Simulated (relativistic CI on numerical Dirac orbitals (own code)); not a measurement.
Rn²¹⁺: sensitivity of the levels to the model

Base calculation: Dirac-Coulomb-Breit CI, orbitals from a KLI potential per configuration, QED by a radiative potential, unscaled Slater integrals.

CI space (outside the closed core [Kr] 4d10): 4f¹⁴5s²5p³, 4f¹⁴5s5p⁴, 4f¹⁴5s²5p²5d, 4f¹⁴5s5p³5d, 4f¹⁴5s²5p²5f, 4f¹³5s²5p⁴, 4f¹⁴5s5p³5f, 4f¹⁴5s²5p²5g, 4f¹⁴5p⁴5d, 4f¹⁴5s²5p²6s, 4f¹⁴5s5p²5d², 4f¹⁴5s5p³5g, 4f¹⁴5s²5p5d5f, 4f¹³5s²5p³5d, 4f¹⁴5s²5p²6p, 4f¹⁴5p⁴6s, 4f¹⁴5s5p³6s, 4f¹⁴5s²5p²6d, 4f¹⁴5s5p²5d6s, 4f¹⁴5s²5p5f6s, 4f¹⁴5p⁵, 4f¹³5p⁶, 4f¹⁴5s²5p5d², 4f¹⁴5s²5d³, 4f¹⁴5s5p5d³, 4f¹⁴5s²5d²5f, 4f¹⁴5s5p5d²5f, 4f¹⁴5p³5d², 4f¹⁴5p²5d³, 4f¹⁴5p²5d²5f, 4f¹³5p⁴5d², 4f¹⁴5s²5p5f², 4f¹⁴5s²5d5f², 4f¹⁴5s5p5d5f², 4f¹⁴5s²5f³, 4f¹⁴5s5p5f³, 4f¹⁴5s²5p5d6s, 4f¹⁴5s²5d²6s, 4f¹⁴5s5p5d²6s, 4f¹⁴5s²5d5f6s, 4f¹⁴5s5p5d5f6s, 4f¹⁴5p⁴5f, 4f¹³5p⁵5f, 4f¹⁴5s5p²5d5f, 4f¹⁴5p²5d5f², 4f¹⁴5s²5p6s², 4f¹⁴5s²5d6s², 4f¹⁴5s5p5d6s², 4f¹⁴5s²5f6s², 4f¹⁴5s5p5f6s². Double excitations out of closed p, d and f shells are left out; levels of such configurations are missing from the list, as are those of other unlisted configurations, and high levels can miss mixing partners. These lack a partner that the ground configuration has and come out too high: 4f¹³5s²5p³5d, 4f¹⁴5s²5p²5g, 4f¹⁴5s5p³5g, 4f¹⁴5s²5p²6p, 4f¹⁴5s²5p²6d.

The lowest level and the first level of each name with at least 55 % of one term (blank where a level has no safe partner in the second run):

```tsv
Level	Base (cm⁻¹)	Shift (cm⁻¹)
4f¹⁴5s²5p³ ²P°3/2	0	0
4f¹⁴5s²5p³ ²D°5/2	330116	+2854
4f¹⁴5s²5p³ ²P°1/2	360821	+4385
4f¹⁴5s²5p²5d ⁴D1/2	982820	-1249
4f¹⁴5s²5p²5d ²G9/2	1065476	-190
4f¹³5s²5p⁴ ⁴G°11/2	1211511	
4f¹³5s²5p⁴ ²D°3/2	1215352	
4f¹³5s²5p⁴ ⁴D°1/2	1271785	
4f¹⁴5s²5p²5d ⁴F9/2	1386453	+2881
```

At this charge energies of transitions that change n are usually good to better than 1 %, and those within a shell (Δn = 0) to a few per cent.

Task: One thing was changed in a second run, which moved the levels as shown. Which?
A. Breit term removed
B. QED terms removed
C. only the first 3 configurations
D. configuration mixing switched off

Result: C. Only the first 3 configurations. With fewer configurations the levels that remain lose their mixing partners.

LS names give the leading component of a level, which can be under half, so a name can repeat, a term be missing and a line seem to break the LS rules.

Of two timed runs behind this, the shorter took 0.22 s of wall time and the longer 15 s, on one thread of Arm Neoverse V1. The hosts were shared with other jobs.
